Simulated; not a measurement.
Reactions of C2H8BFSi (`B[SiH](C)CF`).

Gas-phase electronic energies from the program, PBE0-D4/def2-TZVP geometries. CBS: MP2 limit from def2 TZ/QZ plus the TZ coupled-cluster correction, frozen cores. This one scheme is used for every species. DFT in def2-TZVPP. For Se outer-core shells are correlated without core-valence functions, which leaves a few kJ/mol of doubt a bond. Scalar relativity is left out up to krypton. One conformer a species, not always the lowest. Close contacts that the SMILES don't draw, and that count in the energies: F···B 1.84 Å in `B[SiH2][SiH2]CF`.

```tsv
reaction	PBE-D4 (kJ/mol)
`B[SiH](C)CF` + H₂O → `C[SiH](O)CF` + BH₃	-97
`B[SiH](C)CF` + `O[SiH2][SiH2]CF` → `C[SiH](O)CF` + `B[SiH2][SiH2]CF`	-54
`B[SiH](C)CF` + HCl → `C[SiH](Cl)CF` + BH₃	-112
`B[SiH](C)CF` + H₂S → `B[SiH](C)S` + `CF`	-79
`B[SiH](C)CF` + H₂ → `C[SiH2]CF` + BH₃	-25
`B[SiH](C)CF` → `B[SiH2]C` + `[CH]F`	398
`B[SiH](C)CF` + `[Cl][Al]1[CH2][NH]1` → `[BH2][Al]1[CH2][NH]1` + `C[SiH](Cl)CF`	34
`B[SiH](C)CF` + `FBS` → `B[SiH2]C` + `FBSCF`	22
`B[SiH](C)CF` → `BC(C)(F)[SiH3]`	-11
`B[SiH](C)CF` + `O=C[SeH]` → `B[Se]C=O` + `C[SiH2]CF`	-115
```

Task: Give the CCSD(T)/CBS values in the same order. (Best estimate.)

Result: Computed: -115, -46, -126, -81, -38, 381, 42, 27, -2, -121 kJ/mol.

Largest T1 diagnostic: 0.018, for `[CH]F`.

Wall times of runs on species here (2 to 13 atoms): PBE-D4/def2-TZVPP single point (22 runs), 0.1 to 7 s each; PBE0-D4/def2-TZVP vibrational analysis (19 runs), 0.15 s to 5.8 min each. They ran on 2 to 4 threads of various AMD EPYC, Arm Neoverse and Intel Xeon processors (where recorded). Some hosts were shared, so the times are rough. The program was a development build.
